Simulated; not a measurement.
```yaml
crystal:
  periodic: [false, false, false]
  atoms:
    - {symbol: Si, position_ang: [0.030725, -0.089401, -0.065489]}
    - {symbol: O, position_ang: [0.192812, -0.107234, 1.864066]}
    - {symbol: C, position_ang: [-0.412407, 0.859497, 2.772125]}
    - {symbol: C, position_ang: [1.277266, -0.672377, 2.509308]}
    - {symbol: H, position_ang: [-1.385002, 1.331245, 2.305912]}
    - {symbol: H, position_ang: [0.315919, 1.705953, 3.158368]}
    - {symbol: H, position_ang: [-0.744059, 0.309516, 3.735308]}
    - {symbol: H, position_ang: [1.984072, -0.162511, 2.752997]}
    - {symbol: H, position_ang: [0.881225, -1.290557, 3.516700]}
    - {symbol: H, position_ang: [1.685723, -1.615330, 1.934281]}
    - {symbol: O, position_ang: [-0.378158, -0.030352, -1.965785]}
    - {symbol: C, position_ang: [0.387745, 0.769240, -2.943672]}
    - {symbol: C, position_ang: [-1.200977, -0.937097, -2.602175]}
    - {symbol: H, position_ang: [1.224774, 1.302765, -2.321991]}
    - {symbol: H, position_ang: [-0.431311, 1.608844, -3.134178]}
    - {symbol: H, position_ang: [0.736343, 0.460514, -3.629720]}
    - {symbol: H, position_ang: [-1.992502, -0.182650, -3.018951]}
    - {symbol: H, position_ang: [-0.888441, -1.276034, -3.465734]}
    - {symbol: H, position_ang: [-1.568004, -1.574038, -1.924028]}
    - {symbol: Cl, position_ang: [2.182595, -0.053389, -0.492003]}
    - {symbol: Cl, position_ang: [-2.141427, -0.149097, 0.219728]}
    - {symbol: Cl, position_ang: [-0.145558, 2.127020, -0.023204]}
    - {symbol: Cl, position_ang: [0.093800, -2.205796, -0.011553]}
basis:
  gaussian: {orbitals: STO-3G}
total_charge: -1
magnetization: {spin_polarized: true, initial_magnetization: 1}
hamiltonian: {xc: {name: B3LYP}}
output: {forces: true}
```

```sh
$ dft run in.yaml --threads 2 --pin off --events-out ev --progress --plain --max-ram 22528MiB --backend cuda --devices 0, --max-vram 18GiB
```

It prints (some lines left out):

```
Functional definition: B3LYP
1128 factors; integrals over basis functions are off by at most 3.7e-5 eV
mean field evaluation 1: about -65648.8868 eV, gradient 2.8e1 eV
mean field evaluation 2: about -65648.8982 eV, gradient 3.1e1 eV
mean field evaluation 4: about -65655.2855 eV, gradient 1.3e0 eV
mean field evaluation 8: about -65655.2900 eV, gradient 3.5e-2 eV
mean field evaluation 16: about -65655.2900 eV, gradient 3.9e-5 eV
mean field -65655.29002501 eV, -2412.7874056653 hartree, gradient 3.9e-5 eV, S^2 0.750468; 0 other end points of the search recorded, 0 dependent functions left out
reference -65655.29031692 eV, -2412.7874163928 hartree; 68, 67 occupied and 19, 20 virtual orbitals, 1128 factors
Total energy: -65655.29031692 eV, -2412.7874163928 hartree
Atom 0 at     0.030725    -0.089401    -0.065489 Å, force    -0.689030     1.554041    -0.497899 eV/Å
Atom 1 at     0.192812    -0.107234     1.864066 Å, force    -1.617261     1.655753     0.193593 eV/Å
Atom 2 at    -0.412407     0.859497     2.772125 Å, force    -2.089943     2.506631     2.776046 eV/Å
Atom 3 at     1.277266    -0.672377     2.509308 Å, force    -8.021183   -15.193698     0.589180 eV/Å
Atom 4 at    -1.385002     1.331245     2.305912 Å, force     2.268509    -1.065249     0.411832 eV/Å
Atom 5 at     0.315919     1.705953     3.158368 Å, force    -1.187982    -1.580320    -1.274217 eV/Å
Atom 6 at    -0.744059     0.309516     3.735308 Å, force     0.414472     0.481537    -1.306728 eV/Å
Atom 7 at     1.984072    -0.162511     2.752997 Å, force    10.653230     8.609216     3.584656 eV/Å
Atom 8 at     0.881225    -1.290557     3.516700 Å, force     1.071722     2.207695    -2.423403 eV/Å
Atom 9 at     1.685723    -1.615330     1.934281 Å, force    -0.968501     2.358271     0.245902 eV/Å
Atom 10 at    -0.378158    -0.030352    -1.965785 Å, force     4.573446     0.817876     0.723737 eV/Å
Atom 11 at     0.387745     0.769240    -2.943672 Å, force   -10.611939    14.535387    21.453368 eV/Å
Atom 12 at    -1.200977    -0.937097    -2.602175 Å, force    -5.313950     6.720101    -1.519464 eV/Å
Atom 13 at     1.224774     1.302765    -2.321991 Å, force    -1.631932    -1.252387    -0.967844 eV/Å
Atom 14 at    -0.431311     1.608844    -3.134178 Å, force     2.257154    -1.500734    -0.622384 eV/Å
Atom 15 at     0.736343     0.460514    -3.629720 Å, force     9.435765   -10.187935   -20.086750 eV/Å
Atom 16 at    -1.992502    -0.182650    -3.018951 Å, force    -0.234243    -1.951901     0.825290 eV/Å
Atom 17 at    -0.888441    -1.276034    -3.465734 Å, force     3.276106    -3.565586    -5.508156 eV/Å
Atom 18 at    -1.568004    -1.574038    -1.924028 Å, force    -2.079851    -3.680833     3.364539 eV/Å
Atom 19 at     2.182595    -0.053389    -0.492003 Å, force     3.145238     0.313193    -0.436395 eV/Å
Atom 20 at    -2.141427    -0.149097     0.219728 Å, force    -3.001633    -0.255860     0.544315 eV/Å
Atom 21 at    -0.145558     2.127020    -0.023204 Å, force     0.252296     2.784455    -0.046008 eV/Å
Atom 22 at     0.093800    -2.205796    -0.011553 Å, force     0.099510    -4.309653    -0.023211 eV/Å
Dipole moment:     0.089547    -0.041725     0.049371 e Å
```

It took 2.3 s on 2 threads of AMD EPYC 7R13 on a shared host and a share (18 GiB) of an NVIDIA H100 80GB HBM3, peak host memory 0.88 GiB.

B3LYP takes the VWN-RPA correlation. The highest occupied level of an anion often lies above zero with these methods, and sets without diffuse functions describe the outer electron poorly.

The dipole of an ion depends on the origin.
